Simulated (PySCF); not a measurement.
Isomers of C7H8FNO, one GFN2-xTB conformer each. Single-point energies are computed at PBE0/pcSseg-1 (PySCF, gas phase, no added dispersion term), electronic only.

```json
{"SMILES": "CC[C@@H]1C(=O)[C@@H](C#N)[C@@H]1F", "GFN2-xTB relative energy (kJ/mol)": "60.7"}
{"SMILES": "CC1=C(C#N)CO[C@@H]1CF", "GFN2-xTB relative energy (kJ/mol)": "40.0"}
{"SMILES": "C=C(F)C(=C)/C=C/NC=O", "GFN2-xTB relative energy (kJ/mol)": "91.2"}
{"SMILES": "N#C[C@@H]1CCC[C@@]2(F)O[C@@H]12", "GFN2-xTB relative energy (kJ/mol)": "0.0"}
```

Conformers: `[CH3:1][CH2:2][C@@H:3]1[C:4](=[O:5])[C@@H:6]([C:7]#[N:8])[C@@H:9]1[F:10]` with C1–C2–C3–C4 -73°; `[CH3:1][C:2]1=[C:3]([C:4]#[N:5])[CH2:6][O:7][C@@H:8]1[CH2:9][F:10]` with O7–C8–C9–F10 -75°, C2–C3–C6–O7 -8°, C3–C6–O7–C8 14°, C6–O7–C8–C9 107°, C1–C2–C8–O7 -173°; `[CH2:1]=[C:2]([F:3])[C:4](=[CH2:5])/[CH:6]=[CH:7]/[NH:8][CH:9]=[O:10]` with C1–C2–C4–C5 -145°, C2–C4–C6–C7 21°, C6–C7–N8–C9 179°, C7–N8–C9–O10 0°; `[N:1]#[C:2][C@@H:3]1[CH2:4][CH2:5][CH2:6][C@@:7]2([F:8])[O:9][C@@H:10]12` with C2–C3–C4–C5 -70°, C3–C4–C5–C6 -69°, C4–C5–C6–C7 47°, C5–C6–C7–F8 138°.

Question: What does PBE0/pcSseg-1 give for the same structures?

Answer: 
| SMILES | PBE0/pcSseg-1 E (Eh) | PBE0/pcSseg-1 (kJ/mol) | GFN2-xTB (kJ/mol) | point group |
| --- | --- | --- | --- | --- |
| N#C[C@@H]1CCC[C@@]2(F)O[C@@H]12 | -500.72675 | 0.0 | 0.0 | C1 |
| CC1=C(C#N)CO[C@@H]1CF | -500.71881 | 20.8 | 40.0 | C1 |
| CC[C@@H]1C(=O)[C@@H](C#N)[C@@H]1F | -500.71675 | 26.3 | 60.7 | C1 |
| C=C(F)C(=C)/C=C/NC=O | -500.71285 | 36.5 | 91.2 | C1 |

Both levels put the same isomer lowest; measured from each level's own lowest isomer, the values differ by up to 54.7 kJ/mol (C=C(F)C(=C)/C=C/NC=O: 91.2 against 36.5). As drawn, the lowest has a three-membered ring and a C≡N group, which the highest lacks; the highest has a C=O bond, an N–H bond and a C(=O)–N unit, which the lowest lacks. Neighbours about 10 kJ/mol apart or less (CC1=C(C#N)CO[C@@H]1CF and CC[C@@H]1C(=O)[C@@H](C#N)[C@@H]1F; CC[C@@H]1C(=O)[C@@H](C#N)[C@@H]1F and C=C(F)C(=C)/C=C/NC=O) can change places with a better method, another conformer or zero-point energy.

Question: Which frontier levels, dipoles and rotational constants go with these structures?

Answer: 
```json
{"SMILES": "N#C[C@@H]1CCC[C@@]2(F)O[C@@H]12", "HOMO (eV, PBE0/pcSseg-1)": "-8.70", "LUMO (eV)": "0.56", "dipole (D)": "3.15", "A, B, C (MHz)": "2139, 1117, 984.6"}
{"SMILES": "CC1=C(C#N)CO[C@@H]1CF", "HOMO (eV, PBE0/pcSseg-1)": "-7.46", "LUMO (eV)": "-1.40", "dipole (D)": "4.45", "A, B, C (MHz)": "2105, 1014, 873.7"}
{"SMILES": "CC[C@@H]1C(=O)[C@@H](C#N)[C@@H]1F", "HOMO (eV, PBE0/pcSseg-1)": "-7.99", "LUMO (eV)": "-1.72", "dipole (D)": "4.30", "A, B, C (MHz)": "2135, 986.9, 724.1"}
{"SMILES": "C=C(F)C(=C)/C=C/NC=O", "HOMO (eV, PBE0/pcSseg-1)": "-6.41", "LUMO (eV)": "-1.36", "dipole (D)": "4.31", "A, B, C (MHz)": "2596, 646.1, 543.2"}
```

Time and hardware: 4 timed runs behind this (PBE0/pcSseg-1 NMR shielding; inputs of 18 atoms) took 26 to 42 s of wall time each, on one thread of Arm Neoverse V2 or Intel Xeon 6975P-C (where recorded). Some hosts were shared, so the times are rough.
